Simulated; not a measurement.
Results of a calculation; reference values are marked as such.
All-electron atom: neutral helium in 1s1 2s1 (not the ground configuration).

Code: a radial shooting solver on a logarithmic mesh with Libxc functionals. Model: non-relativistic Kohn-Sham, PBEsol, spin-unpolarised, spherical densities, point nucleus.

Energy parts (eV):
part                    energy
total                  -55.699
kinetic                 54.976
electron-nucleus      -121.097
Hartree                 26.421
exchange-correlation   -15.999

Orbitals (lengths in bohr, moments of r in powers of bohr; <r^-3> diverges for s and p1/2):
orbital  occ.  eigenvalue (eV)  <r^-3>     <r>
1s          1         -31.3658       -  0.7957
2s          1          -2.4986       -   4.519

The highest occupied level is 2s at -2.499 eV. Summed over all electrons, <r^2> = 24.84 bohr^2, which gives a Langevin (diamagnetic) susceptibility term of -19.7 x 10^-6 cm^3/mol.

Run time: the calculation behind this took 0.03 s of wall time on one thread (processor not recorded).
